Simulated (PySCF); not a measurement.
Zero-point energy (kcal/mol) of eight silicon and germanium compounds: PBE-D3(BJ) beside ωB97X-D3(BJ), computed with PySCF for isolated molecules in the bases named; differences from unrounded values. The eight are the first of their class met in an unordered collection, after screening for sound electronic states; none was chosen by its value. Each level has its own optimised geometry.

```tsv
molecule	basis	ωB97X-D3(BJ)	PBE-D3(BJ)	difference
GeH7NSi2, SMILES [NH]1[SiH2][SiH2][GeH2]1	def2-SVP	42.28	39.97	-2.31
C5H8Si, SMILES C#C[C@@H]1C[C@@H]1[SiH3]	def2-SVP	67.37	64.27	-3.10
C₂H₆F₂Si, SMILES C[C@H]([SiH2]F)F	def2-SVP	49.32	47.24	-2.08
Ge(H)2(F)(OMe) (CH5FGeO), SMILES C[O][GeH2][F]	def2-SVP	38.36	36.55	-1.80
CH₁₀O₂Si₃, SMILES C[Si@@H](O)[Si@H](O)[SiH3]	def2-SVP	68.36	65.42	-2.93
CH6F2OSi2, SMILES OC([SiH2]F)[SiH2]F	def2-SVP	45.84	43.65	-2.19
CH9NOSi2, SMILES CO[SiH2]N[SiH3]	def2-SVP	64.37	61.54	-2.83
CH3Cl2NSi2, SMILES Cl[Si]1(Cl)[SiH2]N=C1	def2-SVP	26.92	25.32	-1.60
```

PBE-D3(BJ) lies below ωB97X-D3(BJ) in 8 and above it in 0 of the eight; the mean signed difference is -2.35 and the largest -3.10 kcal/mol.
